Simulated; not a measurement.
`[CH3][Ga]([SH])[Br]` + H–F → `[CH3][Ga]([F])[SH]` + HBr at 298.15 K and 1 bar (ligand exchange at a Ga–Br bond).

Gas-phase electronic energies from the program, PBE0-D4/def2-TZVP geometries. CCSD(T)/CBS adds triple-zeta CCSD(T) − MP2 to the extrapolated MP2 energy (def2 sets, frozen cores). This one scheme is used for every species. For Br, Ga outer-core shells are correlated without core-valence functions, which leaves a few kJ/mol of doubt a bond. Scalar relativity is left out up to krypton. One conformer a species, not always the lowest.

```tsv
species	CCSD(T)/CBS energy (Eh)	H − E (kJ/mol)	S (J/(mol·K))
`[CH3][Ga]([SH])[Br]`	-4935.60396	143.9	377.2
H–F	-100.39570	33.5	173.6
`[CH3][Ga]([F])[SH]`	-2462.06172	145.5	360.2
HBr	-2573.91920	24.6	198.6
```

H − E and S are ideal-gas, rigid-rotor, harmonic terms from PBE0-D4/def2-TZVP, for one conformer and one mirror image of each species. 1 Eh = 2625.50 kJ/mol, R = 8.31446 J/(mol·K).

Task: By hand: ΔE, ΔH, ΔS and ΔG.

Result: ΔE = (-2462.06172) + (-2573.91920) − (-4935.60396) − (-100.39570) = 0.01874 Eh = 49.2 kJ/mol. Δ(H − E) = 145.5 + 24.6 − 143.9 − 33.5 = -7.3, so ΔH = 41.9 kJ/mol. ΔS = 360.2 + 198.6 − 377.2 − 173.6 = 8.0 J/(mol·K). ΔG = 41.9 − 298.15 × (8.0)/1000 = 39.5 kJ/mol.

Task: By hand: the equilibrium constant, and the temperature at which ΔG would vanish if ΔH and ΔS stayed fixed.

Result: log₁₀ K = −ΔG/(RT ln 10) = -6.9. ΔG = 0 at ΔH/ΔS = 5238 K, far beyond where these terms or the molecules hold.

The number of gas molecules stays the same, so ΔS is small and ΔH decides. A doubt of 5 kJ/mol in ΔE shifts log₁₀ K by 0.9 here. Other conformers and mirror images would add mixing entropy, several J/(mol·K) or more a flexible species. Modes under 60 cm⁻¹, often nearly free rotors, make the harmonic entropy too high. These are equilibria of isolated gas molecules and say nothing of rates. Largest T1 diagnostic: 0.013 (customary marks: 0.02 for closed shells, 0.045 for open ones).

Wall-clock times of runs on species here (2 to 8 atoms): PBE0-D4/def2-TZVP relaxation (4 runs), 0.76 to 90 s each; PBE0-D4/def2-TZVP vibrational analysis (4 runs), 1.2 s to 1.8 min each. They ran on 2 to 4 threads of various AMD EPYC, Arm Neoverse and Intel Xeon processors (where recorded). Some hosts were shared, so the times are rough. The program was a development build.
